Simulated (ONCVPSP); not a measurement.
**Pseudopotential generation for Sc (Z = 21): ONCV, LDA (Perdew-Wang 92), fully relativistic.**

ONCVPSP 4.0.1 input, shortened (lines: element, Z, core and valence counts, functional; n l f; lmax; l rc ep ncon nbas qcut; lloc lpopt rc5 dvloc0; l nproj debl; icmod fcfact rcfact), LDA (Perdew-Wang 92), fully relativistic:

```
  Sc 21.00    5    2  -001012      upf
    1    0    2.00
    2    0    2.00
    2    1    6.00
    3    0    2.00
    3    1    6.00
    3    2    1.00
    4    0    2.00
    2
    0    2.25    0.00    4    7    3.40
    1    1.95    0.24    5    9    3.30
    2    2.00    0.00    4    9    6.40
    4    5    1.85    0.00
    0    2    0.80
    1    2    3.80
    2    2    0.90
    2    0.70    1.10
```

Open shells are filled in proportion to 2j + 1.

Question: Does the generator finish with these settings?

Answer: No. ONCVPSP 4.0.1 stopped with "optimize: ERROR ps0norm > uunorm, code will stop": the continuity conditions at rc already need more norm inside rc than the all-electron wave has, so norm conservation cannot be met. It happened in the s channel.

Cost: the ONCVPSP run behind this lasted 0.32 s of wall time on one thread (processor not recorded).
